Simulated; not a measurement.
Two members of one family (InCl3 adduct), computed with an electronic-structure code in the gas phase; def2 core potentials for In, no spin–orbit coupling. The two geometries come from different levels. Binding counts from free atoms in the multiplicity of their measured ground term, without zero-point energy. A dash marks a value that wasn't run or was left out as unsound. The structures are stationary points that may keep the symmetry of their start. Remarks come from the PBE and PBE0 runs and from stability tests at other levels; not every state was tested. HOMO above LUMO (over both spins in singlets and doublets, within one spin in higher multiplets; at PBE or PBE0), or a gap under 0.15 eV within one spin, warns that the state may not be the lowest or that an electron is smeared out.

First: In(SeMe2)Cl3 (singlet, charge 0, B3LYP-D4/def2-SVP geometry).

```
atom   x (Å)   y (Å)   z (Å)
 In1   0.908  -1.182  -1.533
 Se2   0.185  -0.558   1.067
  C3  -1.710  -0.221   0.679
  C4   0.847   1.287   0.950
  H5  -1.784   0.342  -0.261
  H6  -2.154   0.327   1.521
  H7  -2.186  -1.205   0.570
  H8   0.485   1.734   0.015
  H9   0.506   1.847   1.830
 H10   1.943   1.219   0.934
Cl11  -0.067  -3.310  -1.855
Cl12   3.256  -0.934  -1.356
Cl13  -0.228   0.654  -2.562
```

```json
{"level": "PBE-D4/def2-SVP", "HOMO (eV)": "-6.89", "LUMO (eV)": "-2.75", "gap (eV)": "4.14", "vertical IE (eV)": "–", "vertical triplet (eV)": "–", "binding per atom (eV)": "3.45"}
{"level": "PBE-D4/def2-TZVP", "HOMO (eV)": "-7.05", "LUMO (eV)": "-2.95", "gap (eV)": "4.09", "vertical IE (eV)": "9.40", "vertical triplet (eV)": "4.12", "binding per atom (eV)": "3.44"}
{"level": "r2SCAN-D4/def2-TZVP", "HOMO (eV)": "-7.36", "LUMO (eV)": "-2.77", "gap (eV)": "4.59", "vertical IE (eV)": "–", "vertical triplet (eV)": "4.45", "binding per atom (eV)": "3.40"}
{"level": "PBE0-D4/def2-SVP", "HOMO (eV)": "-8.18", "LUMO (eV)": "-1.94", "gap (eV)": "6.24", "vertical IE (eV)": "–", "vertical triplet (eV)": "–", "binding per atom (eV)": "3.41"}
{"level": "PBE0-D4/def2-TZVP", "HOMO (eV)": "-8.26", "LUMO (eV)": "-2.10", "gap (eV)": "6.15", "vertical IE (eV)": "9.91", "vertical triplet (eV)": "4.73", "binding per atom (eV)": "3.39"}
```

Remarks: gap within one spin near zero at PBE or PBE0 (+1 doublet), gap within one spin near zero at PBE or PBE0 (triplet).

Second: In(py)Cl3 (singlet, charge 0, PBE-D4/def2-SVP geometry).

Cartesian coordinates in Å:
```
In -2.553 0.212 1.055
N -0.442 0.022 0.165
C -0.055 0.849 -0.829
C 1.235 0.791 -1.365
C 2.137 -0.154 -0.855
C 1.716 -1.019 0.167
C 0.410 -0.902 0.653
H -0.824 1.549 -1.198
H 1.520 1.479 -2.174
H 3.160 -0.221 -1.256
H 2.389 -1.781 0.586
H 0.005 -1.565 1.435
Cl -3.609 1.048 -0.905
Cl -2.293 1.760 2.829
Cl -2.796 -2.067 1.692
```

Question: Estimate how these quantities change from the first to the second (second minus first).

Answer: 
| level | Δ HOMO (eV) | Δ LUMO (eV) | Δ gap (eV) | Δ vertical IE (eV) | Δ vertical triplet (eV) | Δ binding per atom (eV) |
| --- | --- | --- | --- | --- | --- | --- |
| PBE-D4/def2-SVP | 0.14 | -0.56 | -0.69 | – | – | 1.12 |
| PBE-D4/def2-TZVP | 0.02 | -0.44 | -0.46 | 0.10 | 0.04 | 1.08 |
| r2SCAN-D4/def2-TZVP | -0.04 | -0.51 | -0.47 | – | -0.37 | 0.99 |
| PBE0-D4/def2-SVP | -0.05 | -0.51 | -0.46 | – | – | 1.07 |
| PBE0-D4/def2-TZVP | -0.20 | -0.40 | -0.21 | 0.26 | -0.54 | 1.02 |

Remarks: gap within one spin near zero at PBE or PBE0 (+1 doublet), gap within one spin near zero at PBE or PBE0 (triplet).

Wall times: PBE-D4/def2-SVP single point (2 runs, 13 to 15 atoms), 3.4 to 3.6 s each on 2 to 4 threads; PBE0-D4/def2-SVP single point (2 runs, 13 to 15 atoms), 5.5 to 6.5 s each on 2 to 4 threads; PBE-D4/def2-TZVP single point (7 runs, 13 to 15 atoms), 7 to 55 s each on 2 to 4 threads, plus one NVIDIA H100 GPU for 3 of the runs; r2SCAN-D4/def2-TZVP single point (4 runs, 13 to 15 atoms), 6.5 to 50 s each on 2 to 4 threads, plus one NVIDIA H100 GPU for 2 of the runs; PBE0-D4/def2-TZVP single point (7 runs, 13 to 15 atoms), 8.5 s to 4.7 min each on 2 to 4 threads, plus one NVIDIA H100 GPU for 3 of the runs; PBE-D4/def2-SVP relaxation (15 atoms), 22 s on 4 threads; B3LYP-D4/def2-SVP relaxation (13 atoms), 40 s on 2 threads. They ran on 2 to 4 threads of AMD EPYC 7R13 or Arm Neoverse V2, plus one NVIDIA H100 GPU for 8 of the runs. Launch command of the longest: `dft run in.yaml --threads 4 --pin off --events-out ev --progress --plain --max-ram 6963MiB`. This isn't a like-for-like benchmark. The hosts and some GPUs were shared with other jobs. The program was a development build.
